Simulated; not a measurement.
HAlCl, SMILES `[AlH-][Cl]` (charge -1, multiplicity 3).

Z-matrix (Å, degrees):
```
Al
H 1 1.6158
Cl 1 2.2534 2 113.50
```
Charge -1, spin multiplicity 3.

Task: Give the CASSCF energy and the corrected energy for frozen-core SC-NEVPT2@CASSCF(2e,2o)/aug-cc-pVTZ // B3LYP-D3(BJ)/def2-TZVPD run with an electronic-structure code.

Result: 
| Quantity | Value |
|---|---|
| CASSCF energy | -702.0706 Ha |
| corrected energy | -702.3305 Ha |
